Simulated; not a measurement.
The numbers below are computed, except where a source is named.
Fm28+, 72 electrons, occupied as [Xe] 4f14 5d4.

Level of theory: scalar-relativistic Kohn-Sham, LB94 model potential, spin-polarised, spherical densities, finite nucleus; open shells are filled with parallel spins first (spin-orbit coupling, left out, can overturn this in heavy ions); Fermi nuclear charge, rms radius 5.89 fm (estimated from 0.836 A^(1/3) + 0.57 fm) (a radial shooting solver on a logarithmic mesh with Libxc functionals).

Energy parts (Ry):
| part | energy |
|---|---|
| kinetic | 84325.1902 |
| electron-nucleus | -173044.1588 |
| Hartree | 21001.4667 |
(The LB94 potential has no energy functional, so no total or exchange-correlation energy is given.)

Orbitals (lengths in bohr, moments of r in powers of bohr; r(90%) holds 90 % of the orbital's charge):
orbital  occ.  eigenvalue (Ry)  r(90%)      <r>      <r^2>
1s up       1        -10567.81  0.0224  0.01198  0.0002043
1s down     1        -10567.81  0.0224  0.01198  0.0002043
2s up       1        -2091.078  0.0788  0.05024   0.003016
2s down     1        -2091.047  0.0788  0.05024   0.003016
2p up       3        -1692.667  0.0787  0.04803   0.002834
2p down     3        -1692.640  0.0787  0.04802   0.002834
3s up       1        -584.9473   0.191   0.1299    0.01934
3s down     1        -584.9024   0.191   0.1299    0.01934
3p up       3        -476.4164   0.204   0.1360    0.02149
3p down     3        -476.3758   0.204   0.1360    0.02149
3d up       5        -394.1529   0.192   0.1243    0.01802
3d down     5        -394.0807   0.192   0.1243    0.01803
4s up       1        -196.9972   0.397   0.2782    0.08728
4s down     1        -196.9098   0.397   0.2783    0.08737
4p up       3        -161.5561   0.436   0.3028     0.1039
4p down     3        -161.4980   0.436   0.3030     0.1041
4d up       5        -130.1197   0.458   0.3115     0.1113
4d down     5        -130.0758   0.459   0.3118     0.1115
4f up       7        -98.52746   0.456   0.2986     0.1031
4f down     7        -98.49399   0.456   0.2989     0.1032
5s up       1        -85.59509   0.760   0.5431     0.3289
5s down     1        -85.59212   0.758   0.5417     0.3273
5p up       3        -73.16435   0.842   0.6005     0.4028
5p down     3        -73.07483   0.840   0.5987     0.4006
5d up       4        -61.16764   0.924   0.6528     0.4785
5d down     0        -61.01928   0.922   0.6506     0.4758

The highest occupied level is 5d up at -832.23 eV. For comparison, the ionisation energy in NIST's Atomic Spectra Database is 837 eV (theoretical). In exact Kohn-Sham theory the highest level is minus the ionisation energy, but local and semilocal functionals leave it too shallow, through self-interaction and a potential that decays too fast; potentials with the right tail come closer. The spin density at the nucleus is -105.1 e/bohr^3 (1s 5.1, 2s -55.2, 3s 58.4, 4s 53.0, 5s -166.3). The electron density at the nucleus is 1.371e+07 e/bohr^3 (large components only). Summed over all electrons, <r^2> = 8.708 bohr^2, which gives a Langevin (diamagnetic) susceptibility term of -6.9 x 10^-6 cm^3/mol. The density falls to 0.001 e/bohr^3 at r = 1.49 bohr. Spin moment in Bohr magnetons: 4.

Cost: the calculation behind this needed 0.31 s of wall time on one thread (processor not recorded).
